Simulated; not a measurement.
Q: Coherent X-ray form factor from a spherical all-electron density. All-electron calculation, Dirac Kohn-Sham, PBE, spin-unpolarised, spherical densities, finite nucleus; Fermi nuclear charge, rms radius of each element as measured or else 0.836 A^(1/3) + 0.57 fm. Program: a radial shooting solver on a logarithmic mesh with Libxc functionals.

sin(theta)/lambda (1/angstrom)  f0 (electrons)
0.05                                    52.921
0.1                                     52.685
0.15                                    52.295
0.2                                     51.757
0.25                                    51.077
0.3                                     50.265
0.4                                     48.286
0.5                                     45.916
0.6                                     43.264
0.8                                     37.562
1                                       31.983
1.25                                    26.010
1.5                                     21.531
2                                       16.322

The species is in the configuration that NIST lists as its ground one. Which atom or ion scatters so?

A: The radon ion Rn33+, [Kr] 4d10 4f7. Extrapolating in s^2 from the first two rows gives f0(0) = 53.0, near the electron count 53; among species with that count, the fall with angle is slower the higher Z, and the table is that of Z = 86; from so few rows the species is fixed only to a neighbour or two.

Run time: the calculation behind this took 0.11 s (wall time) on one thread (processor not recorded).
